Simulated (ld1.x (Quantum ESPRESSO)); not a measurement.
**Pseudopotential generation for C: PAW, revPBE, scalar-relativistic.**

The input file (ld1.x (Quantum ESPRESSO) 7.5):

```
&input
   title='C', zed=6., rel=1, dft='REVPBE', iswitch=3,
   config='[He] 2s2 2p2 3d-2',
   nld=3, rlderiv=3.05, eminld=-3.0, emaxld=5.0, deld=0.02
 /
 &inputp
   pseudotype=3, lpaw=.true., tm=.true., lloc=-2, rcloc=0.90,
   nlcc=.true.,
   which_augfun='PSQ', rmatch_augfun_nc=.true.,
   file_pseudopw='C.UPF', file_wfcaegen='ae.wfc', file_wfcncgen='nc.wfc', file_beta='beta', file_chi='chi', file_wfcusgen='us.wfc'
 /
5
2S  1  0   2.00   0.00  0.75  0.95  0.0
2S  1  0   0.00   0.50  0.75  0.95  0.0
2P  2  1   2.00   0.00  2.50  2.70  0.0
2P  2  1   0.00   2.25  2.50  2.70  0.0
3D  3  2  -2.00   0.10  2.25  2.80  0.0
 &test
   configts(1)='2s2 2p2'
 /
```

Command:

```bash
ld1.x < C.in > C.out
```

The program printed (shortened: banner, matrices, multipoles, cross overlaps and the repeated all-electron block are left out):

```
Program LD1 v.7.5

     !!!!!!!!!!!!!!!!!!! WARNING !!!!!!!!!!!!!!!!!!!!!!!
     Message from routine ld1_readin:
     US requires at least two energies per channel 3D
     !!!!!!!!!!!!!!!!!!!!!!!!!!!!!!!!!!!!!!!!!!!!!!!!!!!
     --------------------------- All-electron run ----------------------------

     C
     scalar relativistic calculation

     atomic number is  6.00
     dft =REVPBE   lsd =0 sic =0 latt =0  beta=0.20 tr2=1.0E-14
     Exchange-correlation= REVPBE
                           (   1   4   4   4   0   0   0)
     mesh =1073 r(mesh) = 100.30751 a.u. xmin = -7.00 dx = 0.01250
     1 Ry =  13.60569312 eV, c = 137.03599908

     n l     nl                  e(Ry)          e(Ha)          e(eV)
     1 0     1S 1( 2.00)       -20.1114       -10.0557      -273.6291
     2 0     2S 1( 2.00)        -1.0130        -0.5065       -13.7824
     2 1     2P 1( 2.00)        -0.3850        -0.1925        -5.2380

     final scf error:  8.8E-15 reached in  33 iterations

     Etot =     -75.625985 Ry,     -37.812993 Ha,   -1028.943945 eV

     Ekin =      75.424069 Ry,      37.712034 Ha,    1026.196732 eV
     Encl =    -176.184460 Ry,     -88.092230 Ha,   -2397.111692 eV
     Eh   =      35.393133 Ry,      17.696567 Ha,     481.548110 eV
     Exc  =     -10.258727 Ry,      -5.129364 Ha,    -139.577094 eV

     normalization and overlap integrals

     s(1S/1S) =  1.000000  <r> =   0.2702  <r2> =    0.0990  r(max) =   0.1730
     s(2S/2S) =  1.000000  <r> =   1.5690  <r2> =    2.9787  r(max) =   1.2162
     s(2P/2P) =  1.000000  <r> =   1.8037  <r2> =    4.2805  r(max) =   1.2162

     ------------------------ End of All-electron run ------------------------

     --------------------- Generating PAW atomic setup --------------------

      Generating local potential from pseudized AE potential:
      Matching radius rcloc =   0.9000
      Enforcing V''(0)=0 (lloc=-2)

      Local pseudo, rcloc= 0.890 Estimated cut-off energy=    36.47 Ry

      Computing core charge for nlcc:

       r > 0.52 : true rho core
       r < 0.52 : rho core = a sin(br)/r    a=   4.37  b=   5.02

      Integrated core pseudo-charge :   0.63
      Wfc-us  2S rcutus= 0.959  Estimated cut-off energy=    45.64 Ry
      Wfc-us  2S rcutus= 0.959  Estimated cut-off energy=    47.72 Ry
      Wfc-us  2P rcutus= 2.673  Estimated cut-off energy=    11.25 Ry
      Wfc-us  2P rcutus= 2.673  Estimated cut-off energy=    11.25 Ry
      Wfc-us  3D rcutus= 2.810  Estimated cut-off energy=    12.94 Ry

     Required augmentation: PSQ   radius:    2.800000

     Q pseudized with Bessel functions
     Expected ecutrho=     391.3066 due to l1=  0   l2=  2

     Estimated PAW energy =  -17.870164 Ryd

     ------------------- End of pseudopotential generation -------------------

     Computing logarithmic derivative in   3.04807
     Computing logarithmic derivative in   3.04807
     Computing the partial wave expansion
     R is outside the sphere for l=    0 j= 0.00
     R is outside the sphere for l=    0 j= 0.00
     R is outside the sphere for l=    1 j= 0.00
     R is outside the sphere for l=    1 j= 0.00
     R is outside the sphere for l=    2 j= 0.00

     ---------------------- Testing the pseudopotential ----------------------

     C
     scalar relativistic calculation

     atomic number is  6.00   valence charge is  4.00
     dft = SLA  PW   REVX PBC   lsd =0 sic =0 latt =0  beta=0.20 tr2=1.0E-14
     mesh =1073 r(mesh) = 100.30751 xmin = -7.00 dx = 0.01250

     n l     nl             e AE (Ry)        e PS (Ry)    De AE-PS (Ry)
     1 0     2S   1( 2.00)       -1.01299       -1.01300        0.00001
     2 1     2P   1( 2.00)       -0.38499       -0.38499       -0.00000

     eps = 4.1E-15  iter =  3

     Etot =     -75.625985 Ry,     -37.812993 Ha,   -1028.943945 eV
     Etotps =   -17.870185 Ry,      -8.935093 Ha,    -243.136260 eV

     Ekin =      11.435923 Ry,       5.717962 Ha,     155.593661 eV
     Encl =     -27.810356 Ry,     -13.905178 Ha,    -378.379172 eV
     Ehrt =       8.762975 Ry,       4.381487 Ha,     119.226344 eV
     Ecxc =     -10.258727 Ry,      -5.129364 Ha,    -139.577093 eV
     (Ecc =      -1.006273 Ry,      -0.503136 Ha,     -13.691037 eV)

     ---------------------- End of pseudopotential test ----------------------
```

The ghost test of this file was not conclusive. Its overlap operator is not positive definite in a basis up to 400 Ry (lowest eigenvalue d -6.24), so the file is unfit for use: the generalised eigenproblem breaks down once the basis is large enough, and its test numbers describe a broken file.

Generation and configuration tests took about 1.1 s on one core of a shared server CPU.

Transferability test of the new file with ld1.x, input:

```
&input
   title='C', zed=6., rel=1, dft='REVPBE', iswitch=2,
   config='[He] 2s2 2p2 3d-2'
 /
 &test
   file_pseudo='C.UPF', nconf=8,
   configts(1)='2s2 2p2',
   configts(2)='2s2 2p1',
   configts(3)='2s2 2p0',
   configts(4)='2s1 2p0',
   configts(5)='2s1 2p2',
   configts(6)='2s2 2p1.5',
   configts(7)='2s2 2p2.3',
   configts(8)='2s0 2p4'
 /
```

```bash
ld1.x < C.test.in > C.test.out
```

Pseudopotential blocks of its output, shortened (energy terms left out):

```
     ---------------------- Testing the pseudopotential ----------------------

     n l     nl             e AE (Ry)        e PS (Ry)    De AE-PS (Ry)
     1 0     2S   1( 2.00)       -1.01299       -1.01300        0.00001
     2 1     2P   1( 2.00)       -0.38499       -0.38499       -0.00000

     eps = 4.5E-15  iter =  3

     Etot =     -75.625985 Ry,     -37.812993 Ha,   -1028.943946 eV
     Etotps =   -17.870186 Ry,      -8.935093 Ha,    -243.136260 eV

     ---------------------- End of pseudopotential test ----------------------

          ---------------------- Testing the pseudopotential ----------------------

     n l     nl             e AE (Ry)        e PS (Ry)    De AE-PS (Ry)
     1 0     2S   1( 2.00)       -1.89585       -1.89425       -0.00160
     2 1     2P   1( 1.00)       -1.24531       -1.24494       -0.00037

     eps = 8.1E-15  iter = 16

     Etot =     -74.831574 Ry,     -37.415787 Ha,   -1018.135430 eV
     Etotps =   -17.076175 Ry,      -8.538088 Ha,    -232.333198 eV
     dEtot_ae =       0.794411 Ry
     dEtot_ps =       0.794010 Ry,   Delta E=       0.000401 Ry

     ---------------------- End of pseudopotential test ----------------------

          ---------------------- Testing the pseudopotential ----------------------

     n l     nl             e AE (Ry)        e PS (Ry)    De AE-PS (Ry)
     1 0     2S   1( 2.00)       -2.96972       -2.97052        0.00080
     2 1     2P   1( 0.00)       -2.32707       -2.32542       -0.00164

     eps = 2.9E-18  iter =  9

     Etot =     -73.061967 Ry,     -36.530984 Ha,    -994.058704 eV
     Etotps =   -15.306247 Ry,      -7.653124 Ha,    -208.252104 eV
     dEtot_ae =       2.564018 Ry
     dEtot_ps =       2.563938 Ry,   Delta E=       0.000080 Ry

     ---------------------- End of pseudopotential test ----------------------

          ---------------------- Testing the pseudopotential ----------------------

     n l     nl             e AE (Ry)        e PS (Ry)    De AE-PS (Ry)
     1 0     2S   1( 1.00)       -4.12336       -4.12514        0.00178
     2 1     2P   1( 0.00)       -3.52489       -3.52368       -0.00120

     eps = 5.1E-15  iter =  8

     Etot =     -69.518484 Ry,     -34.759242 Ha,    -945.847156 eV
     Etotps =   -11.761443 Ry,      -5.880722 Ha,    -160.022586 eV
     dEtot_ae =       6.107501 Ry
     dEtot_ps =       6.108742 Ry,   Delta E=      -0.001241 Ry

     ---------------------- End of pseudopotential test ----------------------

          ---------------------- Testing the pseudopotential ----------------------

     n l     nl             e AE (Ry)        e PS (Ry)    De AE-PS (Ry)
     1 0     2S   1( 1.00)       -1.90345       -1.90158       -0.00187
     2 1     2P   1( 2.00)       -1.25372       -1.25206       -0.00166

     eps = 6.9E-15  iter = 18

     Etot =     -74.181397 Ry,     -37.090699 Ha,   -1009.289326 eV
     Etotps =   -16.426906 Ry,      -8.213453 Ha,    -223.499443 eV
     dEtot_ae =       1.444588 Ry
     dEtot_ps =       1.443279 Ry,   Delta E=       0.001308 Ry

     ---------------------- End of pseudopotential test ----------------------

          ---------------------- Testing the pseudopotential ----------------------

     n l     nl             e AE (Ry)        e PS (Ry)    De AE-PS (Ry)
     1 0     2S   1( 2.00)       -1.42666       -1.42576       -0.00090
     2 1     2P   1( 1.50)       -0.78411       -0.78360       -0.00051

     eps = 9.2E-15  iter = 10

     Etot =     -75.336512 Ry,     -37.668256 Ha,   -1025.005458 eV
     Etotps =   -17.580838 Ry,      -8.790419 Ha,    -239.199487 eV
     dEtot_ae =       0.289474 Ry
     dEtot_ps =       0.289347 Ry,   Delta E=       0.000126 Ry

     ---------------------- End of pseudopotential test ----------------------

          ---------------------- Testing the pseudopotential ----------------------

     n l     nl             e AE (Ry)        e PS (Ry)    De AE-PS (Ry)
     1 0     2S   1( 2.00)       -0.79779       -0.79819        0.00040
     2 1     2P   1( 2.30)       -0.18075       -0.18102        0.00027

     eps = 9.2E-15  iter = 21

     Etot =     -75.710098 Ry,     -37.855049 Ha,   -1030.088366 eV
     Etotps =   -17.954342 Ry,      -8.977171 Ha,    -244.281274 eV
     dEtot_ae =      -0.084113 Ry
     dEtot_ps =      -0.084157 Ry,   Delta E=       0.000044 Ry

     ---------------------- End of pseudopotential test ----------------------

          ---------------------- Testing the pseudopotential ----------------------

     n l     nl             e AE (Ry)        e PS (Ry)    De AE-PS (Ry)
     1 0     2S   1( 0.00)       -1.07564       -1.07604        0.00041
     2 1     2P   1( 4.00)       -0.44589       -0.44558       -0.00031

     eps = 9.3E-16  iter =  9

     Etot =     -74.367740 Ry,     -37.183870 Ha,   -1011.824650 eV
     Etotps =   -16.611723 Ry,      -8.305861 Ha,    -226.014001 eV
     dEtot_ae =       1.258245 Ry
     dEtot_ps =       1.258463 Ry,   Delta E=      -0.000218 Ry

     ---------------------- End of pseudopotential test ----------------------
```
